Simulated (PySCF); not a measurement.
Finite-field polarisability of C²⁺ (carbon, charge +2)

[He] 2s2, closed-shell 1S. Computed with PySCF 2.14 in x2c-QZVPPall with one added diffuse shell each of s, p, d, f type (8s5p4d3f1g, 73 functions), with scalar relativity by spin-free X2C-1e. Frozen: 1s2. Energy changes in a uniform field (μhartree):

```tsv
axis	F (au)	HF	MP2	CCSD	CCSD(T)
x	0.0067	-100.854	-95.591	-85.977	-85.977
x	0.0134	-403.415	-382.378	-343.952	-343.952
```

Problem. Derive α along x at CCSD(T) from the two fields.

Solution. With ΔE = −αF²/2 − γF⁴/24, α = −(16 ΔE(F) − ΔE(2F))/(6F²) = 3.830 bohr³.

Problem. And the mean polarisability at each level?

Solution. HF 4.493, MP2 4.259, CCSD 3.830, CCSD(T) 3.830 bohr³.
